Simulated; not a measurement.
`N[SiH2]B[CH2][AlH2]` + `CS[SiH2]O` → `CS[SiH2][SiH2]N` + `OB[CH2][AlH2]`  (redistribution)

Gas-phase electronic energies from the program, PBE0-D4/def2-TZVP geometries. CBS: MP2 limit from def2 TZ/QZ plus the TZ coupled-cluster correction, frozen cores. Functionals use def2-TZVPP. B3LYP here is the variant with VWN-RPA as its local correlation; programs differ in this. Each species was taken in one conformer, which may not be the lowest. Close contacts that the SMILES don't draw, and that count in the energies: H···Al 1.86 Å in `N[SiH2]B[CH2][AlH2]`.

CCSD(T)/CBS gives -17.9 kJ/mol.

(1) Another level gave -19.3 kJ/mol. Which?
A. B3LYP-D4/def2-TZVPP
B. r2SCAN/def2-TZVPP
C. PBE0/def2-TZVPP
D. ωB97X-V/def2-TZVPP

Largest T1 diagnostic among the species: 0.013.

## Answers

(1) C. PBE0 -19.3, ωB97X-V -25.2, r2SCAN -11.4, B3LYP-D4 -29.7 kJ/mol.

In def2-TZVPP, CCSD(T) changes the Hartree–Fock value by +31.1 kJ/mol (the triples alone add +5.3 kJ/mol) and MP2 changes it by +33.4 kJ/mol.

CCSD(T)/CBS has its own doubt, a few kJ/mol and more with outer-core shells, so smaller differences from it don't rank the levels.

Wall times of runs on species here (10 to 14 atoms): PBE0-D4/def2-TZVPP single point (4 runs), 2 to 4.6 s each on 2 to 4 threads, plus one NVIDIA H100 GPU for one of the runs; PBE0-D4/def2-TZVP vibrational analysis (2 runs), 2.6 to 3 min each on 2 threads. They ran on AMD EPYC 7R13 or Arm Neoverse V1. The hosts and some GPUs were shared, and the program was a development build.
